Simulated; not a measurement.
The berkelium ion Bk2+ inside a hard spherical wall (all orbitals vanish at R), configuration held at [Rn] 5f9 and not refilled when levels cross. Calculated with a radial shooting solver on a logarithmic mesh with Libxc functionals: scalar-relativistic Kohn-Sham, PBE, spin-polarised, spherical densities, finite nucleus; open shells are filled with parallel spins first (spin-orbit coupling, left out, can overturn this in heavy ions); Fermi nuclear charge, rms radius 5.82 fm (estimated from 0.836 A^(1/3) + 0.57 fm). Eigenvalues in eV for spin up, with the zero of energy where the potential of the charges vanishes at infinity; a dash marks a level that is unbound or too diffuse for the functional's potential to be trusted. A positive occupied level is held by the wall or, in an anion where self-interaction has pushed it up, behind a barrier. The pressure on the wall is -dE/dV.

R (bohr)  E (hartree)  kinetic (hartree)    e(5d)    e(6s)    e(6p)    e(5f)  e(7s, empty)  e(6d, empty)  pressure (GPa)
free      -32047.5603          38540.122  -136.53  -69.508  -38.630  -18.750       -15.365       -13.487               0
15        -32047.5603          38540.122  -136.53  -69.508  -38.630  -18.750       -15.365       -13.487        < 0.0001
12        -32047.5603          38540.122  -136.53  -69.508  -38.630  -18.750       -15.365       -13.487        < 0.0001
10        -32047.5603          38540.122  -136.53  -69.508  -38.630  -18.750       -15.364       -13.487        < 0.0001
8         -32047.5602          38540.122  -136.53  -69.507  -38.629  -18.748       -15.339       -13.476         0.00127
7         -32047.5601          38540.124  -136.52  -69.499  -38.622  -18.740       -15.242       -13.434          0.0122
6         -32047.5593          38540.132  -136.47  -69.460  -38.588  -18.697       -14.840       -13.263           0.131
5         -32047.5521          38540.197  -136.21  -69.250  -38.404  -18.462       -13.292       -12.592            1.70
4         -32047.4801          38540.771  -134.81  -68.134  -37.343  -17.186        -7.308        -9.900            27.5
2         -32035.1244          38599.821  -88.129  -22.620   21.517   29.843        171.79        79.989           20700
1.5       -31989.9887          38777.774  -15.860   91.833   169.32   114.20        507.33        267.00          200000

Cost: 11 timed runs behind this took 0.27 to 0.36 s of wall time each (median 0.34 s), on one thread (processor not recorded).
